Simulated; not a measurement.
Species: B4+. Configuration: 2s1 (not the ground configuration).

All-electron calculation, non-relativistic Kohn-Sham, OLYP, spin-polarised, spherical densities, point nucleus; open shells are filled with parallel spins first. Program: a radial shooting solver on a logarithmic mesh with Libxc functionals.

Energy parts (hartree):
total: -3.17857
kinetic: 3.17857
electron-nucleus: -6.30310
Hartree: 0.38223
exchange-correlation: -0.43627

Orbitals (lengths in bohr, moments of r in powers of bohr; r(max) is where P^2 peaks; r(90%) holds 90 % of the orbital's charge):
| orbital | occ. | eigenvalue (hartree) | r(max) | <r^2> | <r> | r(90%) |
|---|---|---|---|---|---|---|
| 2s up | 1 | -2.90475 | 1.033 | 1.624 | 1.181 | 1.79 |

The highest occupied level is 2s up at -79.042 eV. The spin density at the nucleus is 5.108 e/bohr^3 (2s 5.108), a Fermi contact field of 268 T. Summed over all electrons, <r^2> = 1.624 bohr^2, which gives a Langevin (diamagnetic) susceptibility term of -1.29 x 10^-6 cm^3/mol. Spin moment in Bohr magnetons: 1. The density falls to 0.001 e/bohr^3 at r = 2.31 bohr. The electron density at the nucleus is 5.108 e/bohr^3. Virial ratio -V/T = 2.00000.

Timing: the run behind this took 0.03 s on one thread (processor not recorded).
